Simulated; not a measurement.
Fr+, configuration [Xe] 4f14 5d9.75 6s2 6p6 7p0.25 (fractional occupations, a model configuration). Method: scalar-relativistic Kohn-Sham, exchange-only r2SCAN, spin-polarised, spherical densities, finite nucleus; open shells are filled with parallel spins first (spin-orbit coupling, left out, can overturn this in heavy ions); meta-GGA in the generalised Kohn-Sham scheme; Fermi nuclear charge, rms radius 5.6951 fm; computed with a radial shooting solver on a logarithmic mesh with Libxc functionals.

Unscreened Slater integrals over Kohn-Sham orbitals (cm^-1). They are taken over the spin-up orbitals. Empty in this configuration: 7s.

integral    value
F0(7p,7p)   28251
F2(7p,7p)   15987
F0(7p,6p)   35245
F2(7p,6p)  6643.2
G0(7p,6p)  1032.8
G2(7p,6p)  1383.1
F0(7p,6s)   35657
G1(7p,6s)  1800.0
F0(7p,5d)   36304
F2(7p,5d)  2709.9
G1(7p,5d)  552.21
G3(7p,5d)  537.21
F0(7p,7s)   31586
G1(7p,7s)   18056
F0(6p,6p)   89772
F2(6p,6p)   48869
F0(6p,6s)   98491
G1(6p,6s)   61596
F0(6p,5d)  110400
F2(6p,5d)   35319
G1(6p,5d)   11403
G3(6p,5d)   10406
F0(6p,7s)   47183
G1(6p,7s)  4027.7
F0(6s,6s)  111600
F0(6s,5d)  132360
G2(6s,5d)   23725
F0(6s,7s)   48155
G0(6s,7s)  1729.1
F0(5d,5d)  191880
F2(5d,5d)  101460
F4(5d,5d)   68638
F0(5d,7s)   49814
G2(5d,7s)  1532.9
F0(7s,7s)   37850

Derived for the open shells (J is the average intra-shell exchange parameter used in DFT+U). 5d: Racah B = F2/49 - 5 F4/441 = 1292 cm^-1, C = 35 F4/441 = 5447 cm^-1, C/B = 4.21, F4/F2 = 0.676, J = (F2 + F4)/14 = 12150 cm^-1. 7p: J = F2/5 = 3197 cm^-1.

The calculation behind this took 0.26 s of wall time on one thread of AMD EPYC 7R43. The host was shared, so the time is rough.
